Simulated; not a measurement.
Isomers of C₃H₇ClSi, relaxed with PBE0-D4/def2-TZVP; electronic energies, one conformer each and not always the lowest. Functionals use def2-TZVPP; CBS adds triple-zeta CCSD(T) − MP2 to the MP2 limit of def2-TZVPP and def2-QZVPP.

Task: Order them by energy at frozen-core CCSD(T)/CBS, lowest first. (Estimate.)
A. `CC1(Cl)C[SiH2]1`
B. `C[Si]1(Cl)CC1`
C. `C[C@H]1[SiH2][C@@H]1Cl`
D. `[SiH3][C@H]1C[C@@H]1Cl`
E. `C[C@H]1C[Si@H]1Cl`
F. `[SiH3]/C=C\CCl`
G. `[SiH3]C/C=C/Cl`

Result: B (0.0 kcal/mol), E (11.7 kcal/mol), G (38.1 kcal/mol), F (39.2 kcal/mol), D (45.0 kcal/mol), A (47.0 kcal/mol), C (49.9 kcal/mol).

Task: How do PBE0-D4, r2SCAN-D4, B2PLYP, PBE-D4 place them (kcal/mol, against `C[Si]1(Cl)CC1`)? (Best estimate.)

Result: Computed: 
```tsv
isomer	PBE0-D4	r2SCAN-D4	B2PLYP	PBE-D4
`[SiH3][C@H]1C[C@@H]1Cl`	44.9	46.8	44.7	44.6
`C[C@H]1[SiH2][C@@H]1Cl`	49.8	51.2	50.0	48.0
`CC1(Cl)C[SiH2]1`	47.5	48.6	47.7	45.8
`C[C@H]1C[Si@H]1Cl`	11.9	12.5	12.0	11.6
`[SiH3]C/C=C/Cl`	40.7	40.7	36.7	38.4
`[SiH3]/C=C\CCl`	42.9	43.2	38.2	40.9
```

Wall-clock times of runs on species here: PBE0-D4/def2-TZVP vibrational analysis (2 runs), 3.3 to 11 min each. They ran on 4 threads of Arm Neoverse V2 (where recorded). Some shared hosts; development build.
